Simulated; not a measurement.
Results of a calculation; reference values are marked as such.
Kinetic energies: the exact non-interacting value of the Kohn-Sham orbitals and orbital-free approximations, as 100 (|E| - |E exact|)/|E exact|, negative where the magnitude is too small. Species: Rf3+ [Rn] 5f14 7s1; Eu+ [Xe] 4f7 6s1; Ru3+ [Kr] 4d5; Pb2+ [Hg]. Level of theory: non-relativistic Kohn-Sham, PBE, spin-polarised, spherical densities, point nucleus (a radial shooting solver on a logarithmic mesh with Libxc functionals). Every spin shell is full or empty, so the densities are truly spherical. Functionals are evaluated on that one density, not self-consistently.

[
 {"functional": "exact (hartree)", "Rf3+": "34334.0", "Eu+": "10423.1", "Ru3+": "4439.37", "Pb2+": "19522.5"},
 {"functional": "Thomas-Fermi", "Rf3+": "-4.23", "Eu+": "-5.01", "Ru3+": "-5.49", "Pb2+": "-4.57"},
 {"functional": "von Weizsacker", "Rf3+": "-67.60", "Eu+": "-61.50", "Ru3+": "-56.60", "Pb2+": "-64.89"},
 {"functional": "TF + vW", "Rf3+": "+28.17", "Eu+": "+33.48", "Ru3+": "+37.91", "Pb2+": "+30.54"},
 {"functional": "TF + vW/9", "Rf3+": "-0.63", "Eu+": "-0.74", "Ru3+": "-0.67", "Pb2+": "-0.67"},
 {"functional": "TF + vW/5", "Rf3+": "+2.25", "Eu+": "+2.68", "Ru3+": "+3.19", "Pb2+": "+2.45"},
 {"functional": "LC94", "Rf3+": "+0.04", "Eu+": "-0.01", "Ru3+": "+0.08", "Pb2+": "+0.03"},
 {"functional": "APBEK", "Rf3+": "+0.06", "Eu+": "+0.03", "Ru3+": "+0.15", "Pb2+": "+0.05"},
 {"functional": "revAPBEK", "Rf3+": "+0.18", "Eu+": "+0.19", "Ru3+": "+0.34", "Pb2+": "+0.19"},
 {"functional": "Perdew 92", "Rf3+": "-0.62", "Eu+": "-0.73", "Ru3+": "-0.66", "Pb2+": "-0.67"},
 {"functional": "Thakkar", "Rf3+": "-0.84", "Eu+": "-0.73", "Ru3+": "-0.51", "Pb2+": "-0.78"},
 {"functional": "Pearson", "Rf3+": "-0.75", "Eu+": "-0.93", "Ru3+": "-0.95", "Pb2+": "-0.82"},
 {"functional": "LKT", "Rf3+": "+14.43", "Eu+": "+17.48", "Ru3+": "+20.21", "Pb2+": "+15.77"},
 {"functional": "DePristo-Kress", "Rf3+": "-0.19", "Eu+": "-0.20", "Ru3+": "-0.06", "Pb2+": "-0.19"},
 {"functional": "Ernzerhof", "Rf3+": "-0.45", "Eu+": "-0.50", "Ru3+": "-0.36", "Pb2+": "-0.47"}
]

Run times: 4 timed runs behind this took 0.28 to 0.52 s of wall time each, on one thread (processor not recorded).
